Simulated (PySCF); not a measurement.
# Magnetisability: SMILES N(CC)C(=O)CCF, C5H10FNO

Cartesian coordinates in Å; atom numbers follow the order of the lines, from 1:
```xyz
18

C     2.7622   -0.1203   -0.6950
C     1.7214   -0.1203    0.4183
N     0.3799   -0.1148   -0.1196
C    -0.5169    0.8516    0.1517
O    -0.2901    1.8003    0.8719
C    -1.8706    0.6479   -0.5312
C    -2.6042   -0.5769    0.0002
F    -1.9975   -1.7358   -0.4344
H     2.6615   -1.0108   -1.3123
H     2.6402    0.7568   -1.3257
H     3.7614   -0.1059   -0.2688
H     1.8552   -1.0009    1.0570
H     1.8138    0.7787    1.0314
H     0.1129   -0.8971   -0.6964
H    -1.7288    0.5462   -1.6090
H    -2.4796    1.5293   -0.3332
H    -2.5954   -0.6088    1.0935
H    -3.6340   -0.6128   -0.3689
```

Theory: PySCF, GIAO PBE/pcSseg-1 magnetisability, rotational g tensor and spin-rotation constants, non-relativistic, gas phase. Geometry: GFN2-xTB.

Task: How diamagnetic is it, and how anisotropic?

Result: Isotropic -1177 × 10⁻³⁰ J/T², or -70.9 × 10⁻⁶ cm³/mol; principal values -1247, -1197, -1088 × 10⁻³⁰ J/T², anisotropy 141 × 10⁻³⁰ J/T² (root of half the summed squared differences of the principal values). The susceptibility is in cgs units.

Task: Split it along the inertial axes a, b, c into diamagnetic and paramagnetic parts about the centre of mass, with the quadrupole moment.

Result: 
```csv
axis,χ (10⁻⁶ cm³/mol),diamagnetic (10⁻⁶ cm³/mol),paramagnetic (10⁻⁶ cm³/mol),summed x² of all electrons (Å²),quadrupole Θ (D Å)
a,-71.8,-478.1,406.3,234.6,+9.72
b,-68.2,-1112.2,1044.1,85.1,-11.39
c,-72.6,-1356.2,1283.6,27.6,+1.67
```
Anisotropies 2χaa − χbb − χcc = -2.9 and 2χbb − χaa − χcc = +8.1 × 10⁻⁶ cm³/mol. Θ is traceless in Buckingham's convention.

Task: And the rotational g tensor?

Result: 
| axis | rotational constant (GHz) | g | nuclear part | electronic part |
| --- | --- | --- | --- | --- |
| a | 3.0915 | -0.0299 | 0.5602 | -0.5901 |
| b | 1.2117 | -0.0067 | 0.5876 | -0.5943 |
| c | 0.9525 | -0.0067 | 0.5677 | -0.5744 |

Asymmetric top; isotopes 12C, 19F, 1H, 14N, 16O; no vibrational averaging.

The PySCF run behind this (18 atoms in its input) took 70 s on one thread of Arm Neoverse N1, with a peak memory of 0.64 GiB. The host was shared, so the time is rough.
